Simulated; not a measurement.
All-electron atom: Pu13+ in [Hg] 6p1 (the NIST ground configuration). All-electron calculation, scalar-relativistic Kohn-Sham, PBE, spin-unpolarised, spherical densities, point nucleus. Program: a radial shooting solver on a logarithmic mesh with Libxc functionals.

Normalised radial functions P(r) = r R(r), r in bohr:

```
   r/bohr * 4f, o 5p, + 6s (the largest magnitude, 1.8, reaches the edge; | marks zero, & curves that meet)
 0.002218                             & +
 0.002562                             & +
 0.002958                             & +
 0.003417                             *o+
 0.003946                             *o+
 0.004521                             *o+
 0.005221                             *o+
 0.006029                             *o+
 0.006963                             * &
 0.008042                             * &
 0.009287                             * +o
  0.01064                             *+ o
  0.01229                             *+  o
  0.01419                             &   o
  0.01639                            +*    o
  0.01893                            +*    o
  0.02169                           + *     o
  0.02504                          +  *     o
  0.02892                          +  *     o
   0.0334                         +   *     o
  0.03858                         +   |*   o
  0.04455                          +  |*  o
  0.05104                           + | &
  0.05895                             & *
  0.06808                          o  |+ *
  0.07862                       o     |  + *
   0.0908                     o       |    + *
   0.1049                    o        |    +   *
   0.1201                     o       |   +       *
   0.1387                       o     |  +           *
   0.1602                            o+                  *
   0.1851                         +   |   o                 *
   0.2137                       +     |        o               *
   0.2448                      +      |           o              *
   0.2828                       +     |           o              *
   0.3266                           + |        o                *
   0.3771                             | o+                   *
   0.4356                       o     |       +           *
    0.503               o             |         +    *
   0.5763         o                   |        + *
   0.6656       o                     |   +   *
   0.7686         o                +  |    *
   0.8877             o     +         | *
    1.025              +   o          |*
    1.184            +         o      *
    1.356             +           o   *
    1.567                 +         o *
    1.809                     +      o*
    2.089                         +   &
    2.413                           + &
    2.787                            +&
    3.193                             &
    3.687                             &
    4.258                             &
```

4f: eigenvalue -640.31 eV, 0 radial nodes, <r> = 0.339 bohr, 90 % of the charge inside 0.524 bohr. 5p: eigenvalue -439.26 eV, 3 radial nodes at r = 0.0580, 0.166, 0.391 bohr, <r> = 0.709 bohr, 90 % of the charge inside 1.00 bohr. 6s: eigenvalue -237.33 eV, 5 radial nodes at r = 0.0148, 0.0610, 0.157, 0.343, 0.732 bohr, <r> = 1.23 bohr, 90 % of the charge inside 1.70 bohr.

The run behind this took 0.23 s on one thread (processor not recorded).
